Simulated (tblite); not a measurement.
C₄H₇FP₂.
Geometry (GFN2-xTB, Å), atoms numbered from 1 in this order:
```
atom  x, y, z in Å
F1    -1.7887    2.1745    0.4538
C2    -0.9760    1.1813    0.0550
C3     0.1612    1.3770   -0.5984
P4     0.9947   -0.1890   -0.9965
P5     2.0867   -0.3992    0.8854
C6    -0.5538   -1.1251   -0.5050
C7    -1.3758   -0.2151    0.4058
H8     0.5484    2.3385   -0.8879
H9     3.0610    0.5112    0.4814
H10    2.8246   -1.4807    0.4054
H11   -0.2997   -2.0753   -0.0332
H12   -1.1012   -1.3426   -1.4260
H13   -2.4502   -0.3602    0.2791
H14   -1.1320   -0.3957    1.4588
```

Method: GFN2-xTB as coded in tblite; computed harmonic values from a numerical Hessian at the method's own geometry, unscaled. Errors from tens to a few hundred cm⁻¹ against measured bands are possible. Modes of hydrogen on phosphorus can be 10 to 20 % off. One conformer, not necessarily the lowest.

Harmonic wavenumbers (cm⁻¹): 83.7, 110.6, 135.5, 201.1, 269.2, 361.6, 433.9, 462.8, 482.5, 519.9, 688.7, 716.0, 741.5, 778.2, 794.2, 809.2, 900.5, 951.6, 1041.7, 1092.5, 1100.3, 1120.4, 1155.2, 1209.3, 1244.8, 1306.9, 1437.6, 1455.2, 1666.3, 2251.7, 2315.5, 2927.7, 2955.0, 2980.0, 2983.5, 3116.3.

A = 3046, B = 1214, C = 1130 MHz; mass 136.001 u (most abundant isotopes); point group C1, symmetry number 1.

Zero-point energy?

Half the sum of the wavenumbers: 21400 cm⁻¹ = 256.01 kJ/mol.

Give the ideal-gas entropy at 400 K and 1 bar in the rigid-rotor, harmonic-oscillator model (classical rotation).

Translation 176.23, rotation 123.88, vibration 116.92: S = 417.0 J/(mol K).

And Cp and H(400 K) − H(0)?

Cp = 164.31 J/(mol K), of which vibrations give 131.05 (their classical limit is 36 R = 299.3); H(400 K) − H(0) = 39.07 kJ/mol without the zero-point energy, 25.77 from vibrations.

Which modes carry the vibrational entropy at 400 K?

83.7 cm⁻¹: 18.33; 110.6 cm⁻¹: 16.03; 135.5 cm⁻¹: 14.37; 201.1 cm⁻¹: 11.19; 269.2 cm⁻¹: 8.90; 361.6 cm⁻¹: 6.69 J/(mol K); the other 30 give 41.42 together.

Blend soft modes into free rotors: weight 1/[1 + (100 cm⁻¹/ν̃)⁴] for the oscillator and the rest for a rotor with moment μB/(μ + B), μ = h/(8π²ν), B = 10⁻⁴⁴ kg m². What vibrational entropy results?

112.06 J/(mol K) in place of 116.92, which changes −T·S at 400 K by +1.95 kJ/mol.

Hindered rotation and anharmonicity are outside this model. Other conformers, if any are populated, would add a mixing term that is left out. The structure is chiral; the term R ln 2 for an equal mix with its mirror image is left out.
